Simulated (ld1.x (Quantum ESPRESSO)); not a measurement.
## Building the PAW potential for Ir (PBEsol, scalar-relativistic).

The input file (ld1.x (Quantum ESPRESSO) 7.5):

```
&input
   title='Ir', zed=77., rel=1, dft='PBESOL', iswitch=3,
   config='[Xe] 4f13 5d8 6s2 6p0',
   nld=4, rlderiv=2.45, eminld=-9.0, emaxld=5.0, deld=0.04
 /
 &inputp
   pseudotype=3, lpaw=.true., tm=.true., lloc=-1, rcloc=0.95,
   nlcc=.true., new_core_ps=.true.,
   which_augfun='BESSEL', rmatch_augfun=0.35,
   file_pseudopw='Ir.UPF', file_wfcaegen='ae.wfc', file_wfcncgen='nc.wfc', file_beta='beta', file_chi='chi', file_wfcusgen='us.wfc'
 /
8
5S  1  0   2.00   0.00  1.25  1.65  0.0
6S  2  0   2.00   0.00  1.25  1.65  0.0
5P  2  1   6.00   0.00  1.65  2.25  0.0
6P  3  1   0.00   0.00  1.65  2.25  0.0
5D  3  2   8.00   0.00  1.45  2.00  0.0
5D  3  2   0.00   1.90  1.45  2.00  0.0
4F  4  3  13.00   0.00  0.40  0.55  0.0
4F  4  3   0.00  -3.75  0.40  0.55  0.0
 &test
   configts(1)='4f13 5s2 5p6 5d8 6s2 6p0'
 /
```

Command:

```bash
ld1.x < Ir.in > Ir.out
```

The program printed (shortened: banner, matrices, multipoles, cross overlaps and the repeated all-electron block are left out):

```
Program LD1 v.7.5
     --------------------------- All-electron run ----------------------------

     Ir
     scalar relativistic calculation

     atomic number is 77.00
     dft =PBESOL   lsd =0 sic =0 latt =0  beta=0.20 tr2=1.0E-14
     Exchange-correlation= PBESOL
                           (   1   4  10   8   0   0   0)
     mesh =1277 r(mesh) = 100.10249 a.u. xmin = -7.00 dx = 0.01250
     1 Ry =  13.60569312 eV, c = 137.03599908

     n l     nl                  e(Ry)          e(Ha)          e(eV)
     1 0     1S 1( 2.00)     -5594.9093     -2797.4547    -76122.6193
     2 0     2S 1( 2.00)      -979.5115      -489.7557    -13326.9326
     2 1     2P 1( 6.00)      -851.0607      -425.5303    -11579.2705
     3 0     3S 1( 2.00)      -229.9061      -114.9531     -3128.0323
     3 1     3P 1( 6.00)      -192.3562       -96.1781     -2617.1400
     4 0     4S 1( 2.00)       -49.6962       -24.8481      -676.1512
     4 1     4P 1( 6.00)       -37.3472       -18.6736      -508.1351
     3 2     3D 1(10.00)      -151.0265       -75.5132     -2054.8201
     5 0     5S 1( 2.00)        -7.4988        -3.7494      -102.0260
     5 1     5P 1( 6.00)        -4.2319        -2.1159       -57.5775
     4 2     4D 1(10.00)       -22.1975       -11.0988      -302.0129
     4 3     4F 1(13.00)        -5.3485        -2.6742       -72.7698
     5 2     5D 1( 8.00)        -0.6033        -0.3016        -8.2081
     6 0     6S 1( 2.00)        -0.4714        -0.2357        -6.4138
     6 1     6P 1( 0.00)        -0.0826        -0.0413        -1.1239

     final scf error:  7.6E-15 reached in  30 iterations

     Etot =  -35640.611919 Ry,  -17820.305959 Ha, -484915.228485 eV

     Ekin =   39632.783329 Ry,   19816.391665 Ha,  539231.487589 eV
     Encl =  -88408.712277 Ry,  -44204.356138 Ha,-1202861.808636 eV
     Eh   =   13815.944896 Ry,    6907.972448 Ha,  187975.506458 eV
     Exc  =    -680.627868 Ry,    -340.313934 Ha,   -9260.413897 eV

     normalization and overlap integrals

     s(1S/1S) =  1.000000  <r> =   0.0174  <r2> =    0.0004  r(max) =   0.0108
     s(2S/2S) =  1.000000  <r> =   0.0736  <r2> =    0.0064  r(max) =   0.0620
     s(2P/2P) =  1.000000  <r> =   0.0663  <r2> =    0.0054  r(max) =   0.0514
     s(3S/3S) =  1.000000  <r> =   0.1905  <r2> =    0.0415  r(max) =   0.1749
     s(3P/3P) =  1.000000  <r> =   0.1914  <r2> =    0.0425  r(max) =   0.1749
     s(4S/4S) =  1.000000  <r> =   0.4226  <r2> =    0.2015  r(max) =   0.3990
     s(4P/4P) =  1.000000  <r> =   0.4493  <r2> =    0.2295  r(max) =   0.4195
     s(3D/3D) =  1.000000  <r> =   0.1733  <r2> =    0.0352  r(max) =   0.1414
     s(5S/5S) =  1.000000  <r> =   0.9649  <r2> =    1.0447  r(max) =   0.8769
     s(5P/5P) =  1.000000  <r> =   1.1138  <r2> =    1.4040  r(max) =   0.9937
     s(4D/4D) =  1.000000  <r> =   0.4759  <r2> =    0.2618  r(max) =   0.4247
     s(4F/4F) =  1.000000  <r> =   0.5236  <r2> =    0.3335  r(max) =   0.3940
     s(5D/5D) =  1.000000  <r> =   1.6454  <r2> =    3.2466  r(max) =   1.2601
     s(6S/6S) =  1.000000  <r> =   2.8471  <r2> =    9.2997  r(max) =   2.3542
     s(6P/6P) =  1.000000  <r> =   4.5984  <r2> =   25.4200  r(max) =   3.3828

     ------------------------ End of All-electron run ------------------------

     --------------------- Generating PAW atomic setup --------------------

      Generating local potential from pseudized AE potential:
      Matching radius rcloc =   0.9500

      Local pseudo, rcloc= 0.957 Estimated cut-off energy=    27.21 Ry

      Computing core charge for nlcc:

       r > 0.29 : true rho core
      Core charge pseudized with two Bessel functions
      Integrated core pseudo-charge :  31.50
      Wfc-us  5S rcutus= 1.659  Estimated cut-off energy=    20.60 Ry
      Wfc-us  6S rcutus= 1.659  Estimated cut-off energy=    41.66 Ry
      Wfc-us  5P rcutus= 2.239  Estimated cut-off energy=    17.89 Ry
      Wfc-us  6P rcutus= 2.239  Estimated cut-off energy=    13.60 Ry
      Wfc-us  5D rcutus= 1.976  Estimated cut-off energy=    29.85 Ry
      Wfc-us  5D rcutus= 1.976  Estimated cut-off energy=    51.19 Ry
      Wfc-us  4F rcutus= 0.552  Estimated cut-off energy=   511.45 Ry
      Wfc-us  4F rcutus= 0.552  Estimated cut-off energy=   517.32 Ry

     Required augmentation: BESSEL   radius:    0.350000
     Suggested rho cutoff for augmentation:1246.94 Ry

     Estimated PAW energy =-1560.414375 Ryd

     ------------------- End of pseudopotential generation -------------------

     Computing logarithmic derivative in   2.45951
     Computing logarithmic derivative in   2.45951
     Computing the partial wave expansion
     R is outside the sphere for l=    0 j= 0.00
     R is outside the sphere for l=    0 j= 0.00
     R is outside the sphere for l=    1 j= 0.00
     R is outside the sphere for l=    1 j= 0.00
     R is outside the sphere for l=    2 j= 0.00
     R is outside the sphere for l=    2 j= 0.00
     R is outside the sphere for l=    3 j= 0.00
     R is outside the sphere for l=    3 j= 0.00

     ---------------------- Testing the pseudopotential ----------------------

     Ir
     scalar relativistic calculation

     atomic number is 77.00   valence charge is 31.00
     dft = SLA  PW   PSX  PSC   lsd =0 sic =0 latt =0  beta=0.20 tr2=1.0E-14
     mesh =1277 r(mesh) = 100.10249 xmin = -7.00 dx = 0.01250

     n l     nl             e AE (Ry)        e PS (Ry)    De AE-PS (Ry)
     4 3     4F   1(13.00)       -5.34848       -5.34849        0.00001
     1 0     5S   1( 2.00)       -7.49877       -7.49873       -0.00004
     2 1     5P   1( 6.00)       -4.23187       -4.23171       -0.00016
     3 2     5D   1( 8.00)       -0.60328       -0.60324       -0.00004
     2 0     6S   1( 2.00)       -0.47141       -0.47140       -0.00001
     3 1     6P   1( 0.00)       -0.08260       -0.08260        0.00000

     eps = 6.9E-16  iter = 17

     Etot =  -35640.611919 Ry,  -17820.305959 Ha, -484915.228485 eV
     Etotps = -1560.414636 Ry,    -780.207318 Ha,  -21230.522683 eV

     Ekin =    1597.197399 Ry,     798.598699 Ha,   21730.977664 eV
     Encl =   -3358.287626 Ry,   -1679.143813 Ha,  -45691.830864 eV
     Ehrt =     881.303140 Ry,     440.651570 Ha,   11990.740073 eV
     Ecxc =    -680.627549 Ry,    -340.313774 Ha,   -9260.409557 eV
     (Ecc =    -193.904172 Ry,     -96.952086 Ha,   -2638.200661 eV)

     ---------------------- End of pseudopotential test ----------------------
```

A Bessel basis up to 400 Ry misses an occupied level by 0.04 Ry, so cutoffs were not judged. Note: ghost state, extra bound levels that the all-electron valence spectrum of the same l lacks: s at -179.1 eV (d not tested) (other channels not judged). Its overlap operator is not positive definite in a basis up to 400 Ry (lowest eigenvalue d -0.34), so the file is unfit for use: the generalised eigenproblem breaks down once the basis is large enough, and its test numbers describe a broken file.

Generation and configuration tests took about 1.5 s on one core of a shared server CPU.

Transferability test of the new file with ld1.x, input:

```
&input
   title='Ir', zed=77., rel=1, dft='PBESOL', iswitch=2,
   config='[Xe] 4f13 5d8 6s2 6p0'
 /
 &test
   file_pseudo='Ir.UPF', nconf=8,
   configts(1)='4f13 5s2 5p6 5d8 6s2 6p0',
   configts(2)='4f14 5s2 5p6 5d7 6s2 6p0',
   configts(3)='4f14 5s2 5p6 5d7 6s1 6p0',
   configts(4)='4f14 5s2 5p6 5d7 6s0 6p0',
   configts(5)='4f14 5s2 5p6 5d6 6s2 6p1',
   configts(6)='4f14 5s2 5p6 5d6 6s2 6p0',
   configts(7)='4f14 5s1 5p6 5d7 6s2 6p0',
   configts(8)='4f14 5s2 5p6 5d6 6s0 6p0'
 /
```

```bash
ld1.x < Ir.test.in > Ir.test.out
```

Pseudopotential blocks of its output, shortened (energy terms left out):

```
     ---------------------- Testing the pseudopotential ----------------------

     n l     nl             e AE (Ry)        e PS (Ry)    De AE-PS (Ry)
     4 3     4F   1(13.00)       -5.34848       -5.34849        0.00001
     1 0     5S   1( 2.00)       -7.49877       -7.49873       -0.00004
     2 1     5P   1( 6.00)       -4.23187       -4.23171       -0.00016
     3 2     5D   1( 8.00)       -0.60328       -0.60324       -0.00004
     2 0     6S   1( 2.00)       -0.47141       -0.47140       -0.00001
     3 1     6P   1( 0.00)       -0.08260       -0.08260        0.00000

     eps = 2.2E-15  iter = 17

     Etot =  -35640.611919 Ry,  -17820.305959 Ha, -484915.228485 eV
     Etotps = -1560.414636 Ry,    -780.207318 Ha,  -21230.522686 eV

     ---------------------- End of pseudopotential test ----------------------
```

The test run then stopped with an error in new_paw_hamiltonian: “negative rho”.
